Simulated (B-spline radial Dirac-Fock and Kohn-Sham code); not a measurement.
# U⁷⁸⁺: scattering cross sections and density moments

System: uranium as U⁷⁸⁺, configuration [Ne] 3s2 3p2.

Calculated with a radial finite-basis atomic code, using configuration-average Dirac-Fock orbitals.

```
Sum of ⟨r⟩                          : 1.000 bohr
Sum of ⟨r²⟩                         : 0.1155 bohr²
Sum of ⟨1/r⟩                        : 508.25 per bohr
Langevin diamagnetic susceptibility : -0.0915 × 10⁻⁶ cm³/mol
Lamb shielding (α²/3)Σ⟨1/r⟩         : 9022 ppm
```

Coherent scattering is the Thomson cross section weighted by f₀², without anomalous dispersion; incoherent scattering is Klein-Nishina weighted by S. The Lamb formula is the non-relativistic shielding expression. Electron correlation is left out. A dash stands where the photon energy is too low for the approximation behind that column; near and below the binding energies the other columns are rough too.

```
hν (keV)  coherent (b)  incoherent (b)  incoherent per electron (b)
       2         130.2               –                            –
       5         129.1               –                            –
  8.0478         127.1               –                            –
      20         112.7               –                            –
      30         96.73               –                            –
      50         68.56           2.290                        0.164
     100         33.52           3.450                        0.246
     500         2.674           3.565                        0.255
```

Incoherent scattering overtakes coherent scattering between 100 and 500 keV.
